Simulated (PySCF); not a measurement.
**CH11GeNSi2**

The system: CH11GeNSi2, a small molecule; neutral, singlet. The structure, one conformer, was relaxed in the gas phase by PBE0-D3(BJ)/def2-SVP. No frequency run checks that it is a minimum.

SMILES: [SiH3]N[CH]([SiH3])[GeH3]

```xyz
16

C    -0.325    0.003   -0.421
Si   -1.777   -1.193   -0.189
N     0.773   -0.393    0.451
Si    2.429   -0.544   -0.045
Ge   -0.787    1.916   -0.194
H    -0.003   -0.105   -1.473
H    -2.150   -1.202    1.261
H    -2.970   -0.768   -0.987
H    -1.377   -2.576   -0.589
H     0.562   -0.347    1.442
H     3.066    0.745   -0.477
H     3.181   -1.085    1.125
H     2.518   -1.478   -1.210
H     0.472    2.767   -0.447
H    -1.241    2.129    1.264
H    -1.917    2.358   -1.145
```
(Å; atoms numbered from 1)

Shieldings: GIAO PBE0/pcSseg-1. Shifts are against computed references at the same level: C TMS (σ 184.4 ppm), H TMS (σ 31.27 ppm), Si TMS (σ 352.0 ppm). Core levels by delta-SCF with SCAN, pcX-2 on the ionised atom and pcseg-1 elsewhere, spin-free X2C (2p3/2 is the spin-free 2p value less a third of a first-order spin-orbit splitting); from the vacuum level, for chosen atoms.

(1) Give the shieldings and core levels atom by atom.

(2) Which of Si2, Si4 holds its core electrons tightest, and by how much against the loosest?

(3) By CAM-B3LYP/def2-SVPD (TDDFT singlets, Tamm-Dancoff triplets, ionisation by delta-SCF), where does absorption start, and what does vertical ionisation take?

Results:

(1) 
```
      atoms                bonded to  σ (ppm)  δ (ppm)  core level (eV)
         C1  1 Ge + 1 N + 1 Si + 1 H    159.5     24.9        1s 290.85
        Si2                1 C + 3 H    414.2    -62.2     2p3/2 106.53
         N3         1 C + 1 Si + 1 H    253.8        -        1s 404.48
        Si4                1 N + 3 H    406.4    -54.4     2p3/2 106.95
        Ge5                1 C + 3 H   1552.8        -                -
         H6                      1 C    29.01     2.26                -
   H7 H8 H9                     1 Si    27.28     3.99                -
        H10                      1 N    32.01    -0.74                -
H11 H12 H13                     1 Si    26.65     4.62                -
H14 H15 H16                     1 Ge    27.31     3.96                -
```

Values are those of this one static structure, with the three H of a rotating XH3 group averaged; atoms that internal rotation interchanges would show their mean in an NMR spectrum.

(2) Si4 (bonded to 1 N + 3 H), by 0.42 eV over Si2 (bonded to 1 C + 3 H).

(3) The first singlet with intensity lies at 6.21 eV (f 0.005); what lies below it is dark. The lowest singlet lies at 5.35 eV (f 0.001), the strongest of the first 6 at 6.42 eV (f 0.120), the lowest triplet at 5.10 eV; vertical ionisation takes 8.29 eV.

Shieldings and excitations lack spin-orbit coupling, which matters at and next to atoms heavier than Zn.

Timing: 3 timed runs behind this (inputs of 16 atoms) took 25 to 72 s of wall time each, on one thread of Arm Neoverse V1. For example: PBE0/pcSseg-1 NMR shielding, 25 s; TDDFT CAM-B3LYP/def2-SVPD, 72 s. This isn't a like-for-like benchmark. The hosts were shared with other jobs, which can slow a run.
